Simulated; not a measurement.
Species: BH2Se, charge 0, doublet. BH2Se (SMILES [BH][SeH], doublet).
B3LYP-D3(BJ)/def2-TZVP minimum from the program:
```
B
H 1 1.1830
Se 1 1.8771 2 132.82
H 3 1.4898 1 100.49 2 0.00
```
Charge 0, spin multiplicity 2.

Atomisation energy term by term, kcal/mol (programs: the program). UHF or UKS for unpaired electrons; spin-orbit terms are left out. Correlated methods leave the cores frozen (noble-gas shells, and filled d and f shells in the p block). No relativity. CBS(X,Y): correlation extrapolated as X^-3, Hartree-Fock from the larger set (Q,5: extrapolated as (X+1)exp(-9√X)). A bracket is a step between two methods taken in the basis named. Where a partner has so few electrons that a lower coupled-cluster level is exact, that level stands in.

| term | basis | kcal/mol |
|---|---|---|
| Hartree-Fock | CBS(cc-pVQZ,cc-pV5Z) | 181.84 |
| CCSD correlation | CBS(cc-pVQZ,cc-pV5Z) | 56.04 |
| (T) | CBS(cc-pVQZ,cc-pV5Z) | 4.57 |
| CCSDT(Q) - CCSD(T) | cc-pVTZ | 0.41 |
| CCSDTQ - CCSDT(Q) | cc-pVDZ | -0.03 |
| minus zero-point energy | B3LYP-D3(BJ)/def2-TZVP, harmonic | -10.98 |
| sum: D0 |  | 231.9 |

The step beyond CCSD(T) by other levels: CCSDTQ in cc-pVDZ 0.46; CCSDT(Q) in cc-pVDZ 0.49 kcal/mol.
